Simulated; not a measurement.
Consider the formal exchange of groups at a B–O bond: `N=CBO` + `CCF` → `N=CBCCF` + H₂O.

Program: an electronic-structure code. Geometries: PBE0-D4/def2-TZVP. ΔE: electronic, gas phase. CCSD(T)/CBS adds triple-zeta CCSD(T) − MP2 to the extrapolated MP2 energy (def2 sets, frozen cores). This one scheme is used for every species. DFT in def2-TZVPP. Each species was taken in one conformer, which may not be the lowest.

CCSD(T)/CBS gives +36.4 kcal/mol.

**Question.** Another level gave +37.8 kcal/mol. Which?
A. revPBE-D4/def2-TZVPP
B. CAM-B3LYP/def2-TZVPP
C. CAM-B3LYP-D4/def2-TZVPP
D. r2SCAN0-D4/def2-TZVPP

**Answer.** D. r2SCAN0-D4 37.8, CAM-B3LYP-D4 39.1, CAM-B3LYP 40.1, revPBE-D4 36.2 kcal/mol.

Largest T1 diagnostic among the species: 0.014.

The D4 term adds −1.5 kcal/mol with B3LYP and −0.9 kcal/mol with PBE0; it sums over pairs of atoms, weighted by their polarisabilities, and B3LYP, whose exchange is more repulsive, gets the larger term. Leaving LDA and LC-ωPBE aside and taking each functional with its dispersion term where it has one, the values spread over 2.9 kcal/mol, from revPBE-D4 to CAM-B3LYP-D4. LDA lies +1.1 kcal/mol from PBE without D4.

B3LYP here is the variant with VWN-RPA as its local correlation; programs differ in this.

CCSD(T)/CBS has its own doubt, a few kJ/mol and more with outer-core shells, so smaller differences from it don't rank the levels.

Wall-clock times of runs on species here (3 to 13 atoms): revPBE-D4/def2-TZVPP single point (4 runs), 0.2 to 2.2 s each; PBE0-D4/def2-TZVP vibrational analysis (4 runs), 0.8 s to 5.5 min each. They ran on 2 to 4 threads of Arm Neoverse V1 or Intel Xeon Platinum 8375C (where recorded). Some hosts were shared, and the program was a development build.
